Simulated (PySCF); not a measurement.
Calculation: B3LYP-D3(BJ)/def2-TZVP // TPSS-D3(BJ)/def2-SVP run with PySCF. All species are isolated molecules in the gas phase. One relaxed conformer stands for a flexible species; it need not be the lowest. B3LYP has the VWN-RPA correlation part, as in Gaussian. 

Reference species: [Cd(N(CH3)2)2] (neutral, multiplicity 1).

```json
{
  "HOMO–LUMO gap": "4.40 eV",
  "coordination_number": "2",
  "LUMO": "-0.97 eV"
}
```

Changed species: [Cd(Br)2] (2 of 2 N(CH3)2 replaced by Br; the reference has 0 of 2 N(CH3)2 replaced by Br).

Q: What does the change do to the HOMO–LUMO gap, coordination number and LUMO?

A: the HOMO–LUMO gap rises by 1.02 eV, to 5.42 eV; the coordination number stays essentially unchanged; the LUMO drops by 1.74 eV, to -2.71 eV.
